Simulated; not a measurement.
Results of a calculation; reference values are marked as such.
Species: Hs2+. Configuration: [Rn] 5f14 6d5 7s1. Level of theory: scalar-relativistic Kohn-Sham, PBE, spin-unpolarised, spherical densities, point nucleus (a radial shooting solver on a logarithmic mesh with Libxc functionals).

Normalised radial functions P(r) = r R(r), r in bohr:

r,5d,7s
0.0007364,0.0000,0.0424
0.001171,0.0001,0.0526
0.001863,0.0003,0.0624
0.002962,0.0011,0.0683
0.004711,0.0037,0.0638
0.007493,0.0119,0.0396
0.01192,0.0368,-0.0108
0.01895,0.1052,-0.0741
0.03014,0.2611,-0.0937
0.04794,0.5075,0.0019
0.07564,0.6138,0.1310
0.1203,0.0895,0.0171
0.1913,-0.7975,-0.1846
0.3043,-0.2946,0.1202
0.4839,1.2684,0.1492
0.7697,1.1823,-0.3721
1.224,0.2962,0.0291
1.947,0.0191,0.7154
3.096,0.0002,0.5533
4.924,0.0000,0.1264
7.832,0.0000,0.0059

5d: eigenvalue -237.60 eV, 2 radial nodes at r = 0.126, 0.332 bohr, <r> = 0.637 bohr, 90 % of the charge inside 0.919 bohr. 7s: eigenvalue -23.936 eV, 6 radial nodes at r = 0.0110, 0.0477, 0.124, 0.268, 0.548, 1.20 bohr, <r> = 2.49 bohr, 90 % of the charge inside 3.55 bohr.

The calculation behind this took 0.22 s (wall time) on one thread (processor not recorded).
